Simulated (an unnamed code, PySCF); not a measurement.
Reaction 2 R1 → P1, each structure at its B3LYP-D3(BJ)/def2-TZVP stationary point, reached from a drawn start (curvature not checked).
P1, H4O2 (SMILES O.O) (charge 0, multiplicity 1):
```xyz
6

O     -0.08051    -0.06050    -1.24041
H      0.14484     0.80771    -1.59242
H      0.61102    -0.65550    -1.55065
H     -0.03974     0.00693     0.68917
O      0.10041     0.07804     1.64703
H     -0.73602    -0.17678     2.04727
```
R1: H2O (SMILES O), charge 0, multiplicity 1.

P less R. No zero-point or thermal terms. One arrangement of each flexible species, with no search for the lowest. No counterpoise correction.

Correlated levels freeze the cores. CBS(a, b) extrapolates the correlation energy as X⁻³ and adds the Hartree–Fock energy of set b.

Run with the unnamed code with Gaussian orbitals; PySCF for the D3/D4 terms. Each number belongs to the level named beside it.

What is the computed reaction energy (SCS-MP2/aug-cc-pVTZ)?

-4.7 kcal/mol

Predict the reaction energy from PBE-D3(BJ)/def2-TZVPPD.

-5.5 kcal/mol

What reaction energy does MP2/CBS(aug-cc-pVTZ, aug-cc-pVQZ) + ΔCCSD(T)/aug-cc-pVTZ give?

-5.1 kcal/mol
